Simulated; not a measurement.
The same path of Cl₃HSi (5 atoms, charge 0, multiplicity 1) was run twice with different band settings. Lost on the way: Si1–H2, Si1–Cl3. Made: H2–Cl3.

These are results of RKS BHLYP-D4/def2-SVP, not measurements.

Relaxed end points:

```xyz
5
Properties=species:S:1:pos:R:3
Si 0.164 0.000 0.249
H -0.079 0.000 1.691
Cl 2.172 0.000 -0.111
Cl -0.669 1.663 -0.589
Cl -0.669 -1.663 -0.589
```

```xyz
5
Properties=species:S:1:pos:R:3
Si -1.098 0.000 0.088
H 1.702 0.000 2.122
Cl 1.945 0.000 0.865
Cl -0.814 1.615 -1.212
Cl -0.814 -1.615 -1.212
```

Common settings: spring 5.0 eV/Å²; optimiser quadratic models (default); start path through a guess of the saddle point; force threshold 0.03 eV/Å; iteration limit 60; end points relaxed.

| run | movable images | climbing image |
| --- | --- | --- |
| 1 | 5 | yes |
| 2 | 6 | no |

What does each run give, and how far can it be trusted?

Run 1: converged after 12 iterations, highest image 3.270 eV above the first end. Neighbouring images differ by up to 1.6 eV, so the band resolves the path poorly. A vibrational analysis at the climbing image gives one clearly imaginary mode, 1165i cm⁻¹: a first-order saddle point.
Run 2: converged after 10 iterations, highest image 3.214 eV above the first end. Neighbouring images differ by up to 1.5 eV, so the band resolves the path poorly. No image climbed, so the highest image needn't sit at the top of the path.
The orbitals stay closed-shell, which can raise the energy where a bond breaks towards radicals; this wasn't checked here.

Wall-clock times: BHLYP-D4/def2-SVP relaxation (2 runs, 5 atoms), 16 to 30 s each; BHLYP-D4/def2-SVP vibrational analysis, 26 s; BHLYP-D4/def2-SVP path search (2 runs, 5 atoms), 3 min each. They ran on one thread of Intel Xeon Platinum 8488C (Sapphire Rapids). Each time covers all that its run computed. The hosts were shared, so the times are rough. The program was a development build.
